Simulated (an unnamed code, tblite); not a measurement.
Forces on [closo-3-(CN)B8H7]2- (CH7B8N²⁻) at its PBE0-D4/def2-SVPD geometry. Charge -2, multiplicity 1.

The xTB rows come from tblite. A multiply charged anion in the gas phase is held together partly by the finite basis. At PBE-D4/def2-TZVPD the highest occupied level of the charge -2 singlet lies above zero (up to 3.46 eV). The electron is either unbound and held by the finite basis, or the level is raised by self-interaction error. Another isomer (singlet) lies 0.13 eV lower at PBE0-D4/def2-TZVPD; other spin states weren't run for this one.

GFN1-xTB (tblite), largest force 2.28 eV/Å:

```xyz
17
positions Å, forces eV/Å
B    -0.694   -1.366   -0.154   -0.489   -0.810    0.199
B    -0.362   -0.427   -1.435   -0.191    0.030   -0.947
B     0.348    1.143    0.928   -0.216    0.806    0.534
B     1.636    0.223    0.588    0.931   -0.039    0.214
B    -0.936    0.412    0.059   -1.711    1.398    0.581
B     1.053   -1.004   -0.463    1.459   -0.668   -0.111
B     0.164   -0.656    1.160   -0.467   -1.134    0.974
B     0.681    0.805   -0.832    0.156    0.627   -1.427
C    -2.351    1.061    0.168    0.360   -0.289   -0.119
N    -3.407    1.551    0.253    0.166   -0.038    0.015
H    -1.387   -2.358   -0.031    0.146    0.188   -0.016
H    -0.722   -0.477   -2.595    0.085    0.013    0.223
H     0.211    2.133    1.618    0.031   -0.190   -0.131
H     2.792    0.318    0.958   -0.213   -0.038   -0.083
H     1.830   -1.850   -0.881   -0.159    0.058    0.001
H     0.071   -1.171    2.263    0.089    0.136   -0.081
H     1.075    1.665   -1.604    0.023   -0.050    0.173
```

GFN2-xTB (tblite), largest force 2.05 eV/Å:

```
B 0.350 0.539 -0.004
B 0.192 0.092 0.607
B -0.080 -0.462 -0.360
B -0.673 -0.101 -0.248
B -1.028 0.768 0.296
B 0.069 0.435 0.337
B -0.168 -0.139 -0.493
B -0.280 -0.457 -0.060
C 1.821 -0.915 -0.199
N -0.569 0.300 0.072
H -0.077 -0.161 0.022
H -0.025 -0.015 -0.178
H 0.007 0.139 0.104
H 0.200 -0.001 0.051
H 0.075 -0.183 -0.115
H 0.060 -0.014 0.211
H 0.126 0.175 -0.045
```

PBE-D4/def2-TZVPD (unnamed code), largest force 0.98 eV/Å:

```
B -0.023 -0.046 -0.026
B -0.018 -0.033 -0.043
B 0.040 0.044 0.042
B 0.029 0.011 0.016
B -0.260 0.101 0.006
B 0.051 -0.057 -0.029
B 0.016 -0.050 0.098
B 0.058 0.069 -0.065
C 0.883 -0.415 -0.075
N -0.722 0.336 0.059
H 0.037 0.060 -0.009
H 0.017 0.002 0.070
H 0.010 -0.058 -0.039
H -0.064 0.004 -0.014
H -0.044 0.037 0.016
H 0.006 0.032 -0.050
H -0.018 -0.036 0.043
```

Wall times with 17 atoms in the input: PBE-D4/def2-TZVPD single point in the unnamed code, 7.5 s on 4 threads, on Intel Xeon Platinum 8581C. The hosts were shared with other jobs. The unnamed code was a development build.
